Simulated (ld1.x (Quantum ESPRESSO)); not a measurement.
**How hard is this Sn ultrasoft potential?**

* Element: tin (Sn)
* Generator: ld1.x (Quantum ESPRESSO) 7.5
* Type: ultrasoft
* Functional: LDA (PZ)
* Relativity: scalar-relativistic
* Frozen core: [Kr] 4d10
* Valence charge: 4
* Reference configuration: 5s1 5p3
* Partial waves: 5s (bound): rcut 1.50, rcutus 1.80 bohr; 5s channel at 1.25 Ry: rcut 1.50, rcutus 1.80 bohr; 5p (bound): rcut 1.90, rcutus 2.60 bohr; 5p channel at 4.15 Ry: rcut 1.90, rcutus 2.60 bohr; 5d channel at -0.05 Ry: rcut 2.00, rcutus 3.38 bohr; 5d channel at 2.45 Ry: rcut 2.00, rcutus 3.38 bohr
* Local potential: all-electron potential smoothed inside 2.40 bohr (lloc = -1)
* Core correction: none
* Augmentation charge: built from norm-conserving waves at rcut, not smoothed further

The pseudo-atom Hamiltonian at the reference potential is diagonalised in spherical Bessel functions j_l(qr) that vanish at 20 bohr, with q² up to the cutoff. All-electron valence levels (Ry): 5s -0.8591, 5p -0.3296.

Question: How do the lowest levels (Ry) of each channel move with the cutoff, and are there ghosts?

Answer:

| cutoff (Ry) | s #1 | s #2 | p #1 | d #1 | f #1 | f #2 | Σ f·Δε (mRy) |
| --- | --- | --- | --- | --- | --- | --- | --- |
| 8 | -2.7384 | -0.8213 | -0.3293 | 0.0455 | 0.1075 | 0.2255 | 38.9 |
| 10 | -3.4120 | -0.8508 | -0.3295 | 0.0455 | 0.1075 | 0.2255 | 8.6 |
| 12 | -3.8367 | -0.8575 | -0.3296 | 0.0455 | 0.1075 | 0.2255 | 1.7 |
| 15 | -4.0691 | -0.8585 | -0.3296 | 0.0455 | 0.1075 | 0.2255 | 0.7 |
| 18 | -4.2052 | -0.8585 | -0.3296 | 0.0455 | 0.1075 | 0.2255 | 0.7 |
| 21 | -4.2263 | -0.8587 | -0.3296 | 0.0455 | 0.1075 | 0.2255 | 0.4 |
| 400 | -4.2490 | -0.8591 | -0.3296 | 0.0455 | 0.1075 | 0.2255 | 0.0 |

Result: ghost state, extra bound levels that the all-electron valence spectrum of the same l lacks: s at -57.8 eV (a true bound ghost makes a file unfit for plane-wave use); 10 mRy is reached at 10 Ry and 1 mRy at 15 Ry.

Time and hardware: the run behind this took 1.6 s of wall time on one thread (processor not recorded).
